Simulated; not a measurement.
Basis-set extrapolation for `CN[SiH]Cl` radical (PBE0-D4/def2-TZVP geometry, frozen core). Multiplicity 2, UHF reference.

|  | def2-TZVPP | def2-QZVPP |
| --- | --- | --- |
| HF | -843.758202 | -843.785138 |
| MP2 correlation | -0.676690 | -0.731133 |
| CCSD(T) correlation | -0.752358 | not run |

Energies in hartree. Use E(X) = E(∞) + A·exp(−7.88·√X) for Hartree–Fock and E(X) = E(∞) + B·X^(−2.97) for correlation, with X = 3 and 4, and add CCSD(T) minus MP2 of the smaller set to the MP2 limit.

Question: What is the CCSD(T) energy at the basis-set limit?

Answer: HF limit: -843.785138 + (-0.026936) × 0.13774 = -843.78885. MP2 limit: -0.731133 + (-0.054443) × 0.74074 = -0.77146. Higher-order term: -0.752358 − (-0.676690) = -0.07567. Total: -844.63598 hartree, 329.3 kJ/mol below CCSD(T)/def2-TZVPP.

Wall times of runs on this molecule (9 atoms): PBE0-D4/def2-TZVPP single point, 3.6 s; CCSD(T)/def2-TZVPP single point, 3.3 min. They ran on 4 threads of Arm Neoverse V2. The hosts were shared, and the program was a development build.
